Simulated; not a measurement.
All-electron atom: Fr51+ in [Kr]. Method: Dirac Kohn-Sham, LDA (Slater exchange, Perdew-Wang correlation), spin-unpolarised, spherical densities, finite nucleus; Fermi nuclear charge, rms radius 5.6951 fm; computed with a radial shooting solver on a logarithmic mesh with Libxc functionals.

Spin-orbit splittings of the eigenvalues, e(l+1/2) - e(l-1/2), with zeta = 2 splitting/(2l+1) and mean radii in bohr:

shell  occ.  splitting (eV)  zeta (eV)  <r> j=l-1/2  <r> j=l+1/2
2p        6            2910       1940      0.05008      0.05960
3p        6           682.7      455.2       0.1485       0.1648
3d       10           144.1      57.65       0.1422       0.1470
4p        6           227.1      151.4       0.3117       0.3354

Time and hardware: the calculation behind this took 0.08 s of wall time on one thread of Arm Neoverse V2. The host was shared, so the time is rough.
